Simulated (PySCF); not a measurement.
Intended: Br₄Sn, charge -1, doublet, geometry from GFN2-xTB (such geometries of metal compounds can be far from the true shape) (a state made from the parent by changing its charge; the spin is typed, not shown lowest) (core potentials on Sn), PySCF with DF-HF/def2-SVP.

The PySCF input:
```python
from pyscf import gto, scf

mol = gto.Mole()
mol.atom = '''
Br
Sn 1 2.704481
Br 2 2.704481 1 109.471221
Br 2 2.704481 1 109.471221 3 -120.000000
Br 2 2.704481 1 1.910633 3 120.000000
'''
mol.basis = 'def2-svp'
mol.ecp = {'Sn': 'def2-svp'}
mol.charge = -1
mol.spin = 1
mol.verbose = 4
mol.build()

mf = scf.UHF(mol)
mf = mf.density_fit(auxbasis='def2-universal-jkfit')
mf.kernel()
```

Output, abridged:

```
PySCF version 2.14.0

[INPUT] verbose = 4
[INPUT] num. atoms = 5
[INPUT] num. electrons = 163
[INPUT] charge = -1
[INPUT] spin (= nelec alpha-beta = 2S) = 1
[INPUT] symmetry False subgroup None
[INPUT] Mole.unit = angstrom
[INPUT] Symbol           X                Y                Z      unit          X                Y                Z       unit  Magmom
[INPUT]  1 Br     0.000000000000   0.000000000000   0.000000000000 AA    0.000000000000   0.000000000000   0.000000000000 Bohr   0.0
[INPUT]  2 Sn     2.704481000000   0.000000000000   0.000000000000 AA    5.110728399090   0.000000000000   0.000000000000 Bohr   0.0
[INPUT]  3 Br     3.605974682933   0.000000000000   2.549809133836 AA    6.814304562858   0.000000000000   4.818440932864 Bohr   0.0
[INPUT]  4 Br     3.605974682933   2.208199484704  -1.274904566918 AA    6.814304562858   4.172892254495  -2.409220466432 Bohr   0.0
[INPUT]  5 Br     0.001503567666  -0.078088793961  -0.045084586214 AA    0.002841331099  -0.147566433984  -0.085197520384 Bohr   0.0

nuclear repulsion = 8523.03933500911
number of shells = 58
number of NR pGTOs = 357
number of NR cGTOs = 154
basis = def2-svp
ecp = {'Sn': 'def2-svp'}

******** <class 'pyscf.df.df_jk.DFUHF'> ********
method = DFUHF
initial guess = minao
damping factor = 0
level_shift factor = 0
DIIS = <class 'pyscf.scf.diis.CDIIS'>
diis_start_cycle = 1
diis_space = 8
diis_damp = 0
SCF conv_tol = 1e-09
SCF conv_tol_grad = None
SCF max_cycles = 50
direct_scf = False
number electrons alpha = 82  beta = 81
Set gradient conv threshold to 3.16228e-05
******** <class 'pyscf.df.df.DF'> ********
auxbasis = def2-universal-jkfit
init E= -8135.21579657965

cycle= 1 E= -6926.13144355626  delta_E= 1.21e+03  |g|= 7.31  |ddm|= 5.67e+03
cycle= 2 E= -6885.69353892034  delta_E= 40.4  |g|= 8.85  |ddm|= 1.35e+04
cycle= 3 E= -6923.78180310801  delta_E= -38.1  |g|=  2.4  |ddm|= 1.06e+04
cycle= 4 E= -6894.6166328796  delta_E= 29.2  |g|= 5.62  |ddm|= 1.3e+04
cycle= 5 E= -6930.34374468494  delta_E= -35.7  |g|= 1.29  |ddm|= 6.58e+03
cycle= 6 E= -6931.45514363909  delta_E= -1.11  |g|= 0.518  |ddm|=  801
cycle= 7 E= -6931.69995821188  delta_E= -0.245  |g|= 0.189  |ddm|= 1.52e+03
cycle= 8 E= -6931.7484433831  delta_E= -0.0485  |g|= 0.0758  |ddm|=  673
cycle= 9 E= -6931.75442303203  delta_E= -0.00598  |g|= 0.039  |ddm|=  471
cycle= 10 E= -6931.7579625186  delta_E= -0.00354  |g|= 0.0215  |ddm|=  379
cycle= 11 E= -6931.7599511442  delta_E= -0.00199  |g|= 0.0147  |ddm|=  316
cycle= 12 E= -6931.76122299488  delta_E= -0.00127  |g|= 0.0117  |ddm|=  287
cycle= 13 E= -6931.76250394882  delta_E= -0.00128  |g|= 0.00997  |ddm|=  404
cycle= 14 E= -6931.76368359935  delta_E= -0.00118  |g|= 0.0081  |ddm|=  495
cycle= 15 E= -6931.76489174041  delta_E= -0.00121  |g|= 0.00652  |ddm|=  633
cycle= 16 E= -6931.76574449275  delta_E= -0.000853  |g|= 0.00526  |ddm|=  550
cycle= 17 E= -6931.76645737312  delta_E= -0.000713  |g|= 0.00385  |ddm|=  596
cycle= 18 E= -6931.76672463897  delta_E= -0.000267  |g|= 0.0034  |ddm|=  280
cycle= 19 E= -6931.76687480746  delta_E= -0.00015  |g|= 0.00296  |ddm|=  388
cycle= 20 E= -6931.76688273383  delta_E= -7.93e-06  |g|= 0.00115  |ddm|= 96.1
cycle= 21 E= -6931.7669016224  delta_E= -1.89e-05  |g|= 0.000455  |ddm|=  107
cycle= 22 E= -6931.76690300467  delta_E= -1.38e-06  |g|= 0.000246  |ddm|= 15.1
cycle= 23 E= -6931.76690331319  delta_E= -3.09e-07  |g|= 0.000127  |ddm|= 2.76
cycle= 24 E= -6931.76690340872  delta_E= -9.55e-08  |g|= 4.98e-05  |ddm|= 4.45
cycle= 25 E= -6931.76690342163  delta_E= -1.29e-08  |g|= 2.46e-05  |ddm|= 0.178
cycle= 26 E= -6931.7669034237  delta_E= -2.06e-09  |g|= 1.45e-05  |ddm|= 0.42
cycle= 27 E= -6931.76690342517  delta_E= -1.47e-09  |g|= 8.64e-06  |ddm|= 0.246
cycle= 28 E= -6931.76690342595  delta_E= -7.8e-10  |g|= 5.75e-06  |ddm|= 0.108
Extra cycle  E= -6931.76690342538  delta_E= 5.62e-10  |g|= 4.63e-06  |ddm|= 0.019
converged SCF energy = -6931.76690342538  <S^2> = 0.79927977  2S+1 = 2.0486872
```

What went wrong, and how is it mended?

The angle in row 5 of the Z-matrix is in radians. The run ends without an error, but with the wrong result: -6931.76690 Eh against -10502.01915 Eh for the correct input (3570.25 Eh). Signs: nuclear repulsion 8523.04 Eh in place of 1483.34 Eh; <S^2> 0.80 in place of 0.78. Mend: give it in degrees.
```diff
 Br 2 2.704481 1 109.471221 3 -120.000000
-Br 2 2.704481 1 1.910633 3 120.000000
+Br 2 2.704481 1 109.471221 3 120.000000
 '''
```
